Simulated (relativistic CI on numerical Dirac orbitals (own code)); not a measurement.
Ts⁵⁴⁺: q coefficients and field-shift factors

These numbers are calculated, not measured: Dirac-Coulomb-Breit CI, orbitals from a KLI potential per configuration, derivatives by finite differences, unscaled Slater integrals, QED left out (own radial code, finite nucleus).

CI space (outside the closed core [Kr] 4d10 4f14): 5s²5p, 5s²5d, 5s5p², 5p³, 5s²5f, 5s5p5d, 5s5p5f, 5p5d². Levels of other configurations are missing.

With x = (α/α₀)² − 1 an excitation energy changes as ω = ω₀ + qx; K = 2q/ω₀ is the relative enhancement. Terms are leading LS components, so labels can repeat. The field-shift factor is F = δν/δ⟨r²⟩ for the transition from the lowest level.

Lowest level 5s²5p ²P°1/2.

```
        Level  ω₀ (cm⁻¹)   q (cm⁻¹)  F (GHz/fm²)
  5s5p² ⁴P1/2    1024300     142500       -44300
 5s²5p ²P°3/2    3005640  5.699e+06       -16600
  5s5p² ⁴P3/2    3908556  5.827e+06       -60500
  5s5p² ²D5/2    3984540  5.833e+06       -60400
  5s5p² ²D3/2    4073514  5.783e+06       -59300
  5s5p² ²P1/2    4081283  5.774e+06       -59900
  5s²5d ²D3/2    4584601  5.778e+06       -16600
  5s²5d ²D5/2    5065405  6.326e+06       -16000
   5p³ ²P°3/2    5089256  5.974e+06      -103000
5s5p5d ⁴F°3/2    5424355  5.948e+06       -60500
5s5p5d ⁴F°5/2    5498449  5.963e+06       -60100
5s5p5d ⁴D°1/2    5590257  5.914e+06       -60100
5s5p5d ²P°3/2    5601529  5.898e+06       -60400
5s5p5d ⁴P°5/2    5966328  6.444e+06       -59900
5s5p5d ²F°7/2    6028737  6.468e+06       -59800
5s5p5d ²F°5/2    6066824  6.439e+06       -59800
5s5p5d ²P°3/2    6081006  6.443e+06       -60500
 5s²5f ²F°5/2    6904441  6.339e+06       -15400
  5s5p² ⁴P5/2    6952946  1.151e+07       -76800
 5s²5f ²F°7/2    7049039  6.467e+06       -15500
  5s5p² ²S1/2    7086630  1.149e+07       -76500
  5s5p² ²P3/2    7099767  1.143e+07       -75900
 5s5p5f ⁴G5/2    7794047   6.44e+06       -59400
```

At this charge energies of transitions that change n are usually good to better than 1 %, and those within a shell (Δn = 0) to a few per cent.

(1) Which transition from the lowest level has the largest |K|?

Answers

(1) 5s²5p ²P°3/2 at 3005640 cm⁻¹, K = 3.79.
